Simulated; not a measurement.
Reaction (substitution at a C–O bond): `BOCC` + `N[AsH2]` → `CC[AsH]N` + `BO`

Program: an electronic-structure code. Geometries: PBE0-D4/def2-TZVP. ΔE: electronic, gas phase. CCSD(T)/CBS is the MP2 limit (def2-TZVPP, def2-QZVPP) plus CCSD(T) − MP2 in def2-TZVPP, frozen cores. This one scheme is used for every species. Functionals use def2-TZVPP. B3LYP here is the variant with VWN-RPA as its local correlation; programs differ in this. For As outer-core shells are correlated without core-valence functions, which leaves a few kJ/mol of doubt a bond. Scalar relativity is left out up to krypton. Each species was taken in one conformer, which may not be the lowest.

| level | ΔE (kcal/mol) | difference from CCSD(T)/CBS |
| --- | --- | --- |
| PBE-D4 | -12.2 | 1.5 |
| r2SCAN-D4 | -12.1 | 1.6 |
| PBE0-D4 | -12.5 | 1.2 |
| B3LYP-D4 | -11.4 | 2.3 |
| ωB97X-V | -11.5 | 2.2 |
| ωB97M-V | -12.3 | 1.4 |
| PBE | -11.5 | 2.2 |
| r2SCAN | -11.9 | 1.8 |
| B3LYP | -10.2 | 3.5 |
| MP2/def2-TZVPP | -15.7 | -2.0 |
| SCS-MP2/def2-TZVPP | -13.9 | -0.2 |
| CCSD/def2-TZVPP | -13.0 | 0.7 |
| CCSD(T)/def2-TZVPP | -13.3 | 0.4 |
| SCS-MP2/def2-QZVPP | -14.1 | -0.4 |
| HF/CBS(def2) | -9.1 | 4.6 |
| MP2/CBS(def2) | -16.1 | -2.4 |
| CCSD(T)/CBS | -13.7 | 0 |

Largest T1 diagnostic among the species: 0.014.

In def2-TZVPP, CCSD(T) changes the Hartree–Fock value by −4.0 kcal/mol (the triples alone add −0.4 kcal/mol) and MP2 changes it by −6.4 kcal/mol. The D4 term adds −1.2 kcal/mol with B3LYP and −0.6 kcal/mol with PBE0; it sums over pairs of atoms, weighted by their polarisabilities, and B3LYP, whose exchange is more repulsive, gets the larger term.

CCSD(T)/CBS has its own doubt, a few kJ/mol and more with outer-core shells, so smaller differences from it don't rank the levels.

Wall-clock times of runs on species here (5 to 12 atoms): PBE0-D4/def2-TZVPP single point (4 runs), 0.65 to 3.5 s each; B97M-V/def2-TZVPP single point (3 runs), 2.5 to 6.5 s each; MP2/def2-QZVPP single point (3 runs), 11 to 31 s each; PBE0-D4/def2-TZVP vibrational analysis (3 runs), 13 to 76 s each. They ran on 2 to 4 threads of Arm Neoverse V1 or Intel Xeon Platinum 8375C (where recorded). Some hosts were shared, so the times are rough. The program was a development build.
